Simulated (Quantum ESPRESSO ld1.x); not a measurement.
Values are calculated unless marked as measured or tabulated.
Task: These are the eigenvalues of the occupied orbitals of an atom or ion with whole-number occupations (Ry). Level of theory: scalar-relativistic Kohn-Sham, LDA (Slater exchange, Perdew-Zunger correlation), spin-polarised, spherical densities, point nucleus (ld1.x of Quantum ESPRESSO 7.5).

orbital  eigenvalue
1s up      -7643.56
1s down    -7643.39
2s up      -1556.98
2s down    -1556.78
2p up      -1346.29
2p down    -1346.09
3s up      -522.809
3s down    -522.605
3p up      -463.046
3p down    -462.826
3d up      -408.680
3d down    -408.453
4s up      -245.199
4s down    -244.521
4p up      -223.034
4p down    -222.349
4d up      -201.495
5s up      -141.542

Which element is it, and in what charge state? The configuration may be excited. Open shells, if any, are filled with parallel spins first.

Result: Z = 87, francium, charge +50: Fr50+ in [Ar] 3d10 4s2 4p5 4d1 5s1. The list shows which subshells hold electrons but not how many an open one holds; the 1s level, -3821.8 hartree, gives Z - s = 87.4 by -(Z - s)^2/2, which with screening and relativity narrows Z to a few neighbours, and the depths of the outer levels then fix element, charge and occupations together.

The calculation behind this took 1.6 s of wall time on one thread (processor not recorded).
